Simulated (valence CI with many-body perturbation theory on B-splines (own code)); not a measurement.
**Th X: what the settings do**

Computed by configuration interaction combined with many-body perturbation theory (CI+MBPT): three valence electrons over a frozen Dirac-Fock core [Xe] 4f14 5d10, radial functions for each j: 5 s, 5 p, 5 d, 5 f, 2 g, with the one-electron correlation potential Σ1, the two-electron term Σ2, the three-electron term Σ3, Breit, model QED; selected CI, second order for the rest, scaled by the run's own slope (own B-spline code, finite nucleus).

No measured spectrum was set against this ion. As an estimate, levels hold to about 250 cm⁻¹ or 0.2 % of their energy and the worst to 1 %, as in measured heavy ions of charge 2 to 7; those with d or f electrons hold less well.

The reference run has the lowest level (6s^2 6p1/2) J=1/2 and an ionisation energy of 133.975 eV. Its largest variational space holds 4442 state functions.

Levels are named by their leading jj configuration (3d3/2^4 stands for four electrons in 3d with j = 3/2), which in mixed levels can hold well under half, so a name can repeat and another be missing. Letters in brackets count levels of one name in rising energy.

Changed runs:
A. scale of Σ1 1 → 0 (bad on purpose)
B. highest l in the core sums 6 → 5
C. screening of Σ1 on → off

Excitation energies of the reference run in cm⁻¹, and shifts in cm⁻¹:

| Level | Reference | A | B | C |
| --- | --- | --- | --- | --- |
| (6s^2 6p3/2) J=3/2 | 87563 | -2623 | +35 | +683 |
| (6s 6p1/2^2) J=1/2 | 151401 | -1882 | +195 | +778 |
| (5f5/2 6s^2) J=5/2 | 173588 | -1026 | -466 | +2535 |
| (5f7/2 6s^2) J=7/2 | 179388 | -1913 | -435 | +2726 |
| (6s 6p1/2 6p3/2) J=3/2 [a] | 218746 | -4234 | +234 | +1383 |
| (6s 6p1/2 6p3/2) J=5/2 | 232316 | -4414 | +225 | +1448 |
| (6s 6p1/2 6p3/2) J=3/2 [b] | 250171 | -4616 | +218 | +1512 |
| (6s 6p1/2 6p3/2) J=1/2 | 256536 | -4356 | +225 | +1426 |
| (5f5/2 6s 6p1/2) J=5/2 [a] | 304379 | -3012 | -261 | +3225 |
| (6s^2 6d3/2) J=3/2 | 309642 | -6614 | -85 | +2875 |
| (6s 6p3/2^2) J=5/2 | 310032 | -7021 | +202 | +2248 |
| (5f7/2 6s 6p1/2) J=7/2 [a] | 311912 | -3279 | -261 | +3381 |
| Ionisation energy (eV) | 133.975 | -2.143 | +0.032 | +0.563 |

Timing: 4 timed runs behind this took 79 to 89 s of wall time each, on one thread of Arm Neoverse V1. The hosts were shared, so the times are rough.
